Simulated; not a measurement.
Values are calculated unless marked as measured or tabulated.
Species: the einsteinium ion Es85+. Configuration: [Ne] 3s2 3p2.

Code: a radial shooting solver on a logarithmic mesh with Libxc functionals. Model: non-relativistic Kohn-Sham, TPSS, spin-polarised, spherical densities, point nucleus; open shells are filled with parallel spins first (spin-orbit coupling, left out, can overturn this in heavy ions); meta-GGA in the generalised Kohn-Sham scheme; relativity is left out, which matters for an element this heavy.

Energy parts (Ry):
total: -41096.2271
kinetic: 41095.0035
electron-nucleus: -84593.8512
Hartree: 2787.0277
exchange-correlation: -384.4070

Orbitals (lengths in bohr, moments of r in powers of bohr; <r^-3> diverges for s and p1/2; r(max) is where P^2 peaks):
orbital  occ.  eigenvalue (Ry)   r(max)  <1/r>  <r^-3>
1s up       1        -9210.362  0.01014  98.48       -
1s down     1        -9209.599  0.01014  98.48       -
2s up       1        -2092.279  0.05438  23.73       -
2s down     1        -2091.807  0.05438  23.73       -
2p up       3        -2054.286  0.04202  23.71   36200
2p down     3        -2053.511  0.04204  23.71   36190
3s up       1        -884.2547   0.1401  10.17       -
3s down     1        -881.3497   0.1402  10.15       -
3p up       2        -869.6715   0.1303  10.12    9868
3p down     0        -866.7333   0.1304  10.12    9860
3d up       0        -847.8368  0.09990  10.01    1839
3d down     0        -845.5870  0.09960  10.02    1846
4s up       0        -484.0533   0.2698  5.598       -
4s down     0        -483.1372   0.2701  5.595       -

The highest occupied level is 3p up at -11832.5 eV. The electron density at the nucleus is 7.017e+05 e/bohr^3. The density falls to 0.001 e/bohr^3 at r = 0.43 bohr. The spin density at the nucleus is 19.94 e/bohr^3 (1s -15.16, 2s -0.22, 3s 35.32). Summed over all electrons, <r^2> = 0.1219 bohr^2, which gives a Langevin (diamagnetic) susceptibility term of -0.0965 x 10^-6 cm^3/mol. For comparison, the ionisation energy in NIST's Atomic Spectra Database is 13810 eV (theoretical). In exact Kohn-Sham theory the highest level is minus the ionisation energy, but local and semilocal functionals leave it too shallow, through self-interaction and a potential that decays too fast; potentials with the right tail come closer. Spin moment in Bohr magnetons: 2. Virial ratio -V/T = 2.00003.

The run behind this took 0.09 s of wall time on one thread (processor not recorded).
